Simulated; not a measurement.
The rutherfordium ion Rf+, configuration [Rn] 5f14 6d2 7s1 (not the ground configuration).

All-electron calculation, Dirac Kohn-Sham, exchange-only PBE, spin-unpolarised, spherical densities, finite nucleus; open shells fill j = l - 1/2 first; Fermi nuclear charge, rms radius 5.95 fm (estimated from 0.836 A^(1/3) + 0.57 fm). Program: a radial shooting solver on a logarithmic mesh with Libxc functionals.

Energy parts (hartree):
| part | energy |
|---|---|
| total | -38706.0341 |
| kinetic | 51353.9185 |
| electron-nucleus | -103583.8522 |
| Hartree | 14122.7130 |
| exchange | -598.8134 |

Orbitals (lengths in bohr, moments of r in powers of bohr):
| orbital | occ. | eigenvalue (hartree) | <r^2> |
|---|---|---|---|
| 1s1/2 | 2 | -5774.352 | 0.0001814 |
| 2s1/2 | 2 | -1133.014 | 0.002613 |
| 2p1/2 | 2 | -1099.603 | 0.001736 |
| 2p3/2 | 4 | -835.3096 | 0.002888 |
| 3s1/2 | 2 | -296.9091 | 0.01705 |
| 3p1/2 | 2 | -281.0535 | 0.01506 |
| 3p3/2 | 4 | -218.2464 | 0.02105 |
| 3d3/2 | 4 | -193.3695 | 0.01555 |
| 3d5/2 | 6 | -181.7016 | 0.01710 |
| 4s1/2 | 2 | -81.01452 | 0.07727 |
| 4p1/2 | 2 | -73.48967 | 0.07572 |
| 4p3/2 | 4 | -56.14272 | 0.1007 |
| 4d3/2 | 4 | -44.32776 | 0.09712 |
| 4d5/2 | 6 | -41.32626 | 0.1045 |
| 4f5/2 | 6 | -25.76049 | 0.09258 |
| 4f7/2 | 8 | -24.90762 | 0.09594 |
| 5s1/2 | 2 | -19.31708 | 0.3096 |
| 5p1/2 | 2 | -16.11711 | 0.3266 |
| 5p3/2 | 4 | -11.46609 | 0.4349 |
| 5d3/2 | 4 | -6.79344 | 0.5145 |
| 5d5/2 | 6 | -6.11414 | 0.5576 |
| 5f5/2 | 6 | -0.88734 | 1.046 |
| 5f7/2 | 8 | -0.77791 | 1.122 |
| 6s1/2 | 2 | -3.01075 | 1.468 |
| 6p1/2 | 2 | -2.01620 | 1.796 |
| 6p3/2 | 4 | -1.27043 | 2.692 |
| 6d3/2 | 2 | -0.29967 | 7.468 |
| 6d5/2 | 0 | -0.26424 | 8.872 |
| 7s1/2 | 1 | -0.40653 | 11.20 |
| 7p1/2 | 0 | -0.24868 | 18.04 |
| 7p3/2 | 0 | -0.19477 | 26.19 |

The highest occupied level is 6d3/2 at -8.154 eV. Summed over all electrons, <r^2> = 70.48 bohr^2, which gives a Langevin (diamagnetic) susceptibility term of -55.8 x 10^-6 cm^3/mol.

Run time: the calculation behind this took 0.22 s of wall time on one thread (processor not recorded).
